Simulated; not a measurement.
Reactions of CH5Cl2NSn (`C[NH][SnH]([Cl])[Cl]`).

Computed with an electronic-structure code on PBE0-D4/def2-TZVP structures; ΔE is electronic, products minus reactants. CCSD(T)/CBS is the MP2 limit (def2-TZVPP, def2-QZVPP) plus CCSD(T) − MP2 in def2-TZVPP, frozen cores. This one scheme is used for every species. Elements past krypton have def2 core potentials. For Br, Se, Sn outer-core shells are correlated without core-valence functions, which leaves a few kJ/mol of doubt a bond. Scalar relativity is left out up to krypton. One conformer a species, not always the lowest.

**Question.** Order these by ΔE at CCSD(T)/CBS, lowest first. (An estimate is asked.)
A. `C[NH][SnH]([Cl])[Cl]` + `CC(=N)[SeH]` → `[Cl][SnH]([Cl])[SeH]` + `CNC(C)=N`
B. `C[NH][SnH]([Cl])[Cl]` + HBr → `[Cl][SnH]([Cl])[Br]` + CH₃NH₂
C. `C[NH][SnH]([Cl])[Cl]` + `ClBBr` → `[Cl][SnH]([Cl])[Br]` + `CNBCl`
D. `C[NH][SnH]([Cl])[Cl]` + `C#[C][AlH][OH]` → `C#[C][SnH]([Cl])[Cl]` + `C[NH][AlH][OH]`
E. `C[NH][SnH]([Cl])[Cl]` + `[OH][Al]([F])[F]` → `[F][SnH]([Cl])[Cl]` + `C[NH][Al]([OH])[F]`
F. `C[NH][SnH]([Cl])[Cl]` + `BCC#C` → `B[CH2][SnH]([Cl])[Cl]` + `C#CNC`
G. `C[NH][SnH]([Cl])[Cl]` + H₂Se → `[Cl][SnH]([Cl])[SeH]` + CH₃NH₂
H. `C[NH][SnH]([Cl])[Cl]` + `BC` → `B[CH2][SnH]([Cl])[Cl]` + CH₃NH₂

**Answer.** C (-158.7 kJ/mol), A (-106.0 kJ/mol), B (-90.7 kJ/mol), G (-71.6 kJ/mol), D (-29.5 kJ/mol), H (-12.7 kJ/mol), F (+11.8 kJ/mol), E (+49.2 kJ/mol).

Largest T1 diagnostic: 0.014, for `C#[C][AlH][OH]`.

Wall-clock times of runs on species here (2 to 13 atoms): PBE0-D4/def2-TZVPP single point (20 runs), 0.5 to 4.7 s each on 2 to 4 threads; PBE0-D4/def2-TZVP vibrational analysis (18 runs), 3.5 s to 4.1 min each on 2 to 4 threads, plus one NVIDIA H100 GPU for one of the runs. They ran on various AMD EPYC, Arm Neoverse and Intel Xeon processors (where recorded). Some hosts and some GPUs were shared, and the program was a development build.
